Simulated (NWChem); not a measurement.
|  | SMILES | formula | geometry optimised at |
|---|---|---|---|
| A | [CH3][Ge][SiH3] | CH6GeSi, singlet | PBE-D3(BJ)/def2-SVP |
| B | C1=C[SiH2]O1 | C2H4OSi | PBE0/def2-SVP |
| C | C[O][Pb][NH2] | CH5NOPb, singlet | PBE0/def2-SVP |
| D | [NH]=[W]([F])([F])=[S] | WNHSF2 | PBE0/def2-SVP |

Task: Rank by dipole moment, lowest first, as NWChem gives it at Hartree-Fock/def2-SVP; def2 core potentials past Kr. Flexible species stand in one conformer each, which need not be the lowest.

Result: A (1.06 D), B (1.44 D), D (2.02 D), C (2.80 D)
